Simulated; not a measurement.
Values are calculated unless marked as measured or tabulated.
Cn, 112 electrons, occupied as [Hg] 5f14 6p5 6d10 7s2 7d1 (a chosen configuration; the ground configuration is not known).

Code: a radial shooting solver on a logarithmic mesh with Libxc functionals. Model: Dirac Kohn-Sham, BLYP, spin-unpolarised, spherical densities, finite nucleus; open shells fill j = l - 1/2 first; Fermi nuclear charge, rms radius 6.07 fm (estimated from 0.836 A^(1/3) + 0.57 fm).

Energy parts (Ry):
part                        energy
total                  -94711.4040
kinetic                135160.1601
electron-nucleus      -262189.5699
Hartree                 33727.1398
exchange-correlation    -1409.1340

Orbitals (lengths in bohr, moments of r in powers of bohr):
| orbital | occ. | eigenvalue (Ry) | <r> | <r^4> |
|---|---|---|---|---|
| 1s1/2 | 2 | -14064.63 | 0.009826 | 6.254e-08 |
| 2s1/2 | 2 | -2857.379 | 0.04027 | 7.490e-06 |
| 2p1/2 | 2 | -2786.914 | 0.03121 | 3.884e-06 |
| 2p3/2 | 4 | -1989.972 | 0.04461 | 0.00001172 |
| 3s1/2 | 2 | -765.3240 | 0.1068 | 0.0002703 |
| 3p1/2 | 2 | -730.0482 | 0.09861 | 0.0002171 |
| 3p3/2 | 4 | -537.4974 | 0.1225 | 0.0004807 |
| 3d3/2 | 4 | -481.3443 | 0.1044 | 0.0002890 |
| 3d5/2 | 6 | -448.4339 | 0.1108 | 0.0003532 |
| 4s1/2 | 2 | -218.5159 | 0.2292 | 0.005083 |
| 4p1/2 | 2 | -201.1072 | 0.2245 | 0.004879 |
| 4p3/2 | 4 | -146.3013 | 0.2681 | 0.009656 |
| 4d3/2 | 4 | -119.0187 | 0.2595 | 0.009144 |
| 4d5/2 | 6 | -110.1654 | 0.2711 | 0.01077 |
| 4f5/2 | 6 | -74.35687 | 0.2503 | 0.008819 |
| 4f7/2 | 8 | -71.75415 | 0.2557 | 0.009515 |
| 5s1/2 | 2 | -56.81082 | 0.4538 | 0.07383 |
| 5p1/2 | 2 | -49.00699 | 0.4609 | 0.08041 |
| 5p3/2 | 4 | -33.33249 | 0.5466 | 0.1582 |
| 5d3/2 | 4 | -21.91640 | 0.5781 | 0.2099 |
| 5d5/2 | 6 | -19.69723 | 0.6038 | 0.2496 |
| 6s1/2 | 2 | -10.60504 | 0.9285 | 1.291 |
| 6p1/2 | 2 | -7.79178 | 0.9901 | 1.721 |
| 5f5/2 | 6 | -6.25914 | 0.7017 | 0.5461 |
| 5f7/2 | 8 | -5.79325 | 0.7185 | 0.6035 |
| 6p3/2 | 3 | -4.52312 | 1.221 | 4.067 |
| 6d3/2 | 4 | -1.33393 | 1.593 | 14.33 |
| 7s1/2 | 2 | -1.14028 | 2.313 | 55.16 |
| 6d5/2 | 6 | -1.07484 | 1.716 | 19.96 |
| 7p1/2 | 0 | -0.57314 | 2.852 | 141.3 |
| 7p3/2 | 0 | -0.30752 | 3.886 | 513.8 |
| 7d3/2 | 1 | -0.04173 | 10.08 | 24060 |
| 7d5/2 | 0 | -0.03947 | 10.48 | 27380 |

The highest occupied level is 7d3/2 at -0.568 eV. The configuration is held as typed, so some empty levels lie below it. Summed over all electrons, <r^2> = 188.8 bohr^2, which gives a Langevin (diamagnetic) susceptibility term of -150 x 10^-6 cm^3/mol. The density falls to 0.001 e/bohr^3 at r = 4.13 bohr. The electron density at the nucleus is 3.5e+07 e/bohr^3.

Run time: the run behind this took 0.34 s of wall time on one thread (processor not recorded).
